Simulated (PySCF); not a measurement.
## Mayer bond orders and bond lengths

Compound: C7H12F2O.
Atom-mapped SMILES: `[F:1][CH:2]([F:3])[O:4][CH:5]1[CH2:6][CH2:7][CH2:8][CH2:9][CH2:10]1` (hydrogens: H11 on C2; H12 on C5; H13, H14 on C6; H15, H16 on C7; H17, H18 on C8; H19, H20 on C9; H21, H22 on C10)

Geometry (GFN2-xTB, Å), atoms numbered from 1 in this order:
```
atom  x, y, z in Å
F1     2.7773    1.3788   -1.3418
C2     2.9789    0.1934   -0.6976
F3     3.3948    0.5662    0.5477
O4     1.9095   -0.5846   -0.6754
C5     0.7113   -0.0328   -0.0635
C6    -0.2409    0.4729   -1.1445
C7    -1.5438    0.9601   -0.5157
C8    -2.1958   -0.1499    0.3027
C9    -1.2376   -0.6451    1.3818
C10    0.0620   -1.1427    0.7561
H11    3.8123   -0.3279   -1.1931
H12    1.0024    0.7925    0.5965
H13    0.2323    1.2803   -1.7059
H14   -0.4424   -0.3481   -1.8354
H15   -1.3374    1.8151    0.1323
H16   -2.2229    1.2926   -1.3026
H17   -2.4605   -0.9797   -0.3561
H18   -3.1143    0.2205    0.7618
H19   -1.0162    0.1712    2.0729
H20   -1.7001   -1.4512    1.9535
H21    0.7576   -1.4764    1.5275
H22   -0.1366   -1.9859    0.0932
```

Bond orders from the PBE0/pcSseg-1 density (PySCF). The structure is a single GFN2-xTB conformer in the gas phase; no vibrational or solvent corrections.

(1) Where do the orders between heavy atoms depart from those drawn in the SMILES?

(2) Set the Mayer orders of the bonds between heavy atoms beside their lengths.

## Answers

(1) The largest departure is 0.231, at O4–C5 (drawn single, 0.769). Drawn single, order above 1.12: C2–O4 (1.153). Drawn single, order below 0.88: O4–C5 (0.769).

(2) 
| bond | drawn as | length (Å) | Mayer order |
| --- | --- | --- | --- |
| F1–C2 | single | 1.364 | 0.932 |
| C2–F3 | single | 1.365 | 0.937 |
| C2–O4 | single | 1.323 | 1.153 |
| O4–C5 | single | 1.454 | 0.769 |
| C5–C6 | single | 1.527 | 1.017 |
| C6–C7 | single | 1.527 | 1.034 |
| C7–C8 | single | 1.525 | 1.037 |
| C8–C9 | single | 1.526 | 1.035 |
| C9–C10 | single | 1.526 | 1.031 |
| C10–C5 | single | 1.525 | 1.023 |

By pair of heavy elements: C–F: all 2 within 0.02 of one another (0.932 to 0.937). C–O: lowest O4–C5 (0.769, 1.454 Å), highest C2–O4 (1.153, 1.323 Å). C–C: lowest C5–C6 (1.017, 1.527 Å), highest C7–C8, C8–C9 and C6–C7 (1.037, 1.525 Å). Bonds named together lie within 0.004.

Question: And the bonds to hydrogen?

Answer: C–H: 0.93 to 0.95 (12 bonds).

Question: Sum the orders of all bonds at each heavy atom with more than one neighbour and set the sums beside the valence in the SMILES.

Answer: C2 3.965 (drawn 4), O4 1.922 (drawn 2), C5 3.737 (drawn 4), C6 3.932 (drawn 4), C7 3.967 (drawn 4), C8 3.972 (drawn 4), C9 3.963 (drawn 4), C10 3.944 (drawn 4). Orders between atoms that aren't bonded are not in these sums.

For a closed shell the Mayer order of atoms A and B is Σ (PS)μν (PS)νμ over the basis functions μ on A and ν on B, with P the density and S the overlap matrix.

The run behind these numbers computed NMR shieldings as well. On one thread of an Arm Neoverse V1, shared host, this took 50 s wall.
